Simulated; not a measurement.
Values are calculated unless marked as measured or tabulated.
Pr2+, configuration [Xe] 4f2.75 6p0.25 (fractional occupations, a model configuration).

Code: a radial shooting solver on a logarithmic mesh with Libxc functionals. Model: Dirac Kohn-Sham, PBE, spin-unpolarised, spherical densities, finite nucleus; open shells fill j = l - 1/2 first; Fermi nuclear charge, rms radius 4.8919 fm.

Energy parts (eV):
| part | energy |
|---|---|
| total | -251474.55 |
| kinetic | 270462.22 |
| electron-nucleus | -612771.02 |
| Hartree | 96719.58 |
| exchange-correlation | -5885.33 |

Orbitals (lengths in bohr, moments of r in powers of bohr; r(max) is where P^2 peaks):
[
 {"orbital": "1s1/2", "occ.": "2", "eigenvalue (eV)": "-41789.29", "r(max)": "0.01541", "<r^4>": "1.646e-06", "<1/r>": "64.69"},
 {"orbital": "2s1/2", "occ.": "2", "eigenvalue (eV)": "-6732.553", "r(max)": "0.08741", "<r^4>": "0.0002690", "<1/r>": "15.28"},
 {"orbital": "2p1/2", "occ.": "2", "eigenvalue (eV)": "-6364.014", "r(max)": "0.06651", "<r^4>": "0.0001688", "<1/r>": "15.26"},
 {"orbital": "2p3/2", "occ.": "4", "eigenvalue (eV)": "-5881.788", "r(max)": "0.07186", "<r^4>": "0.0002122", "<1/r>": "13.77"},
 {"orbital": "3s1/2", "occ.": "2", "eigenvalue (eV)": "-1464.242", "r(max)": "0.2493", "<r^4>": "0.01086", "<1/r>": "5.526"},
 {"orbital": "3p1/2", "occ.": "2", "eigenvalue (eV)": "-1307.450", "r(max)": "0.2361", "<r^4>": "0.01007", "<1/r>": "5.439"},
 {"orbital": "3p3/2", "occ.": "4", "eigenvalue (eV)": "-1211.912", "r(max)": "0.2476", "<r^4>": "0.01197", "<1/r>": "5.067"},
 {"orbital": "3d3/2", "occ.": "4", "eigenvalue (eV)": "-938.2716", "r(max)": "0.1986", "<r^4>": "0.009069", "<1/r>": "4.934"},
 {"orbital": "3d5/2", "occ.": "6", "eigenvalue (eV)": "-917.6814", "r(max)": "0.2019", "<r^4>": "0.009569", "<1/r>": "4.840"},
 {"orbital": "4s1/2", "occ.": "2", "eigenvalue (eV)": "-303.0067", "r(max)": "0.5793", "<r^4>": "0.2783", "<1/r>": "2.291"},
 {"orbital": "4p1/2", "occ.": "2", "eigenvalue (eV)": "-244.3169", "r(max)": "0.5877", "<r^4>": "0.3256", "<1/r>": "2.186"},
 {"orbital": "4p3/2", "occ.": "4", "eigenvalue (eV)": "-223.7450", "r(max)": "0.6124", "<r^4>": "0.3857", "<1/r>": "2.063"},
 {"orbital": "4d3/2", "occ.": "4", "eigenvalue (eV)": "-127.3694", "r(max)": "0.6311", "<r^4>": "0.5954", "<1/r>": "1.842"},
 {"orbital": "4d5/2", "occ.": "6", "eigenvalue (eV)": "-123.7570", "r(max)": "0.6392", "<r^4>": "0.6291", "<1/r>": "1.811"},
 {"orbital": "4f5/2", "occ.": "2.75", "eigenvalue (eV)": "-15.9743", "r(max)": "0.6865", "<r^4>": "7.765", "<1/r>": "1.224"},
 {"orbital": "4f7/2", "occ.": "0", "eigenvalue (eV)": "-15.6154", "r(max)": "0.6916", "<r^4>": "8.270", "<1/r>": "1.211"},
 {"orbital": "5s1/2", "occ.": "2", "eigenvalue (eV)": "-53.2800", "r(max)": "1.351", "<r^4>": "9.354", "<1/r>": "0.8857"},
 {"orbital": "5p1/2", "occ.": "2", "eigenvalue (eV)": "-37.5223", "r(max)": "1.479", "<r^4>": "15.57", "<1/r>": "0.7811"},
 {"orbital": "5p3/2", "occ.": "4", "eigenvalue (eV)": "-34.6460", "r(max)": "1.549", "<r^4>": "18.85", "<1/r>": "0.7388"},
 {"orbital": "5d3/2", "occ.": "0", "eigenvalue (eV)": "-14.5898", "r(max)": "2.078", "<r^4>": "99.21", "<1/r>": "0.5003"},
 {"orbital": "5d5/2", "occ.": "0", "eigenvalue (eV)": "-14.3370", "r(max)": "2.111", "<r^4>": "105.3", "<1/r>": "0.4919"},
 {"orbital": "6s1/2", "occ.": "0", "eigenvalue (eV)": "-13.8782", "r(max)": "3.373", "<r^4>": "339.0", "<1/r>": "0.3428"},
 {"orbital": "6p1/2", "occ.": "0.25", "eigenvalue (eV)": "-10.5161", "r(max)": "3.966", "<r^4>": "658.4", "<1/r>": "0.2893"},
 {"orbital": "6p3/2", "occ.": "0", "eigenvalue (eV)": "-10.1054", "r(max)": "4.128", "<r^4>": "756.0", "<1/r>": "0.2785"}
]

The highest occupied level is 6p1/2 at -10.516 eV. The configuration is held as typed, so some empty levels lie below it. Summed over all electrons, <r^2> = 46.79 bohr^2, which gives a Langevin (diamagnetic) susceptibility term of -37.1 x 10^-6 cm^3/mol. The density falls to 0.001 e/bohr^3 at r = 3.79 bohr. The electron density at the nucleus is 4.169e+05 e/bohr^3.

Time and hardware: the run behind this needed 0.15 s on one thread (processor not recorded).
